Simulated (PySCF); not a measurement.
# Pa⁸⁷⁺ (protactinium, charge +87): Hartree-Fock from Schrödinger to Dirac-Coulomb-Breit

Occupied: 1s1/2, 2s1/2. Hartree-Fock calculated with PySCF 2.14 in an uncontracted even-tempered set (15 s from 28 bohr⁻², ratio 2.7; 13 p from 34 bohr⁻², ratio 2.7), Gaussian nucleus throughout. NR is non-relativistic, sf-X2C the spin-free one-electron X2C Hamiltonian, X2C adds the bare one-electron spin-orbit term, X2C-SNSO screens it by Boettger's factors, DC is four-component Dirac-Coulomb, and the Gaunt and Breit terms are added at first order (total energies over the DC spinors, levels after relaxing the spinors in that mean field). QED terms are absent. Levels marked empty are virtual spinors of this ion.

```tsv
Hamiltonian	E (hartree)
NR	-10207.7498
sf-X2C	-11725.0891
X2C	-11725.0891
X2C-SNSO	-11725.0891
DC	-11733.2433
DC+Gaunt	-11718.5505
DC+Breit	-11718.8937
```

```json
{"level (eV)": "1s1/2", "NR": "-110141.8", "sf-X2C": "-125453.8", "X2C": "-125453.8", "X2C-SNSO": "-125453.8", "DC": "-125646.5", "DC+Gaunt": "-125295.8", "DC+Breit": "-125300.2"}
{"level (eV)": "2s1/2", "NR": "-26818.8", "sf-X2C": "-31574.5", "X2C": "-31574.5", "X2C-SNSO": "-31574.5", "DC": "-31601.0", "DC+Gaunt": "-31556.2", "DC+Breit": "-31560.8"}
{"level (eV)": "2p1/2 (empty)", "NR": "-26299.2", "sf-X2C": "-27951.5", "X2C": "-30919.1", "X2C-SNSO": "-30833.3", "DC": "-30868.7", "DC+Gaunt": "-30788.2", "DC+Breit": "-30797.7"}
{"level (eV)": "2p3/2 (empty)", "NR": "-26299.2", "sf-X2C": "-27951.5", "X2C": "-26917.7", "X2C-SNSO": "-26938.4", "DC": "-26943.8", "DC+Gaunt": "-26904.6", "DC+Breit": "-26914.4"}
{"level (eV)": "3s1/2 (empty)", "NR": "-11620.2", "sf-X2C": "-13238.1", "X2C": "-13238.1", "X2C-SNSO": "-13238.1", "DC": "-13245.3", "DC+Gaunt": "-13233.0", "DC+Breit": "-13234.9"}
```

Task: How large are the two-electron picture-change error of X2C and the Breit correction in the total energy?

Result: X2C-1e lies 8.1541 hartree above Dirac-Coulomb; Gaunt adds 14.6927 and the full Breit term 14.3496 hartree.

```tsv
interval (eV)	X2C	X2C-SNSO	DC	DC+Gaunt	DC+Breit
2p3/2 − 2p1/2	4001	3895	3925	3884	3883
```

Weight of the small component: 1s1/2 0.125, 2s1/2 0.0312, 2p1/2 0.0309, 2p3/2 0.0269, 3s1/2 0.0131.

Koopmans' value for the highest occupied level at DC+Breit: 31560.8 eV, against an ionisation energy of 31520 ± 250 eV (theoretical estimate listed by NIST; NIST Atomic Spectra Database, ionization energies); the former lacks relaxation, correlation, QED and recoil.

The whole ladder took 41 s of wall time on 1 thread of Neoverse-V1 (shared host), launched as `OMP_NUM_THREADS=1 python relrun2.py TASK.json OUT` (a driver that calls PySCF for each Hamiltonian).

Dirac-Coulomb iterations, started from the X2C spinors:

```
with_ssss True, with_gaunt False, with_breit False
light speed = 137.03599967994
init E= -11528.0261638157
cycle= 1 E= -11733.2427237576  delta_E= -205  |g|= 5.29  |ddm|= 0.193
cycle= 2 E= -11733.2432610156  delta_E= -0.000537  |g|= 0.00926  |ddm|= 0.00115
cycle= 3 E= -11733.2432610225  delta_E= -6.95e-09  |g|= 1.92e-05  |ddm|= 9.46e-06
```
